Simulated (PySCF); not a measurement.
FH6NOSi2. Atoms are numbered in the order given.

```xyz
11

Si     1.2941    -0.7711     0.7388
F      2.5852     0.0982     0.2866
O     -0.0051    -0.3311    -0.1507
Si    -1.1938     0.8167    -0.4224
N     -2.7181     0.1564    -0.8354
H      1.0672    -0.4874     2.1815
H      1.5990    -2.1983     0.4747
H     -0.7370     1.6558    -1.5611
H     -1.3562     1.5925     0.8404
H     -2.8787    -0.2376    -1.7552
H     -3.2990    -0.2929    -0.1371
```
Charge 0, spin multiplicity 1.

The structure is a stationary point at PBE0-D3(BJ)/def2-SVP. This is a generated structure with no PubChem entry under its InChIKey; it may be hypothetical. The values are those of a single conformer.

The numbers are results of PySCF with PBE/def2-TZVP, not measurements.

ESP charges are fitted to the potential on shells at 1.4 to 2.0 van der Waals radii. Atomic charges (e):

```csv
atom,ESP fit,meta-Löwdin,IAO,Löwdin,Mulliken
Si1,0.51,1.09,1.23,0.03,0.50
F2,-0.25,-0.49,-0.52,0.00,-0.29
O3,-0.39,-0.81,-0.86,0.02,-0.28
Si4,0.69,0.90,1.05,0.05,0.36
N5,-1.05,-0.71,-0.84,-0.25,-0.57
H6,-0.08,-0.13,-0.16,-0.05,-0.05
H7,-0.06,-0.12,-0.15,-0.05,-0.05
H8,-0.09,-0.11,-0.14,-0.03,-0.04
H9,-0.11,-0.12,-0.15,-0.04,-0.04
H10,0.41,0.24,0.27,0.16,0.23
H11,0.41,0.24,0.27,0.16,0.23
```

### Question
Give the Mayer and Wiberg (Löwdin basis) orders of the bonds. (The exact figures need the calculation; the answer reports its results.)

### Answer

| bond | Mayer | Wiberg |
|---|---|---|
| Si1–F2 | 1.14 | 1.75 |
| Si1–O3 | 1.24 | 1.67 |
| O3–Si4 | 1.08 | 1.52 |
| Si4–N5 | 1.28 | 1.62 |
| Si1–H6 | 0.92 | 0.94 |
| Si1–H7 | 0.93 | 0.95 |
| Si4–H8 | 0.94 | 0.93 |
| Si4–H9 | 0.93 | 0.92 |
| N5–H10 | 0.92 | 0.95 |
| N5–H11 | 0.92 | 0.95 |
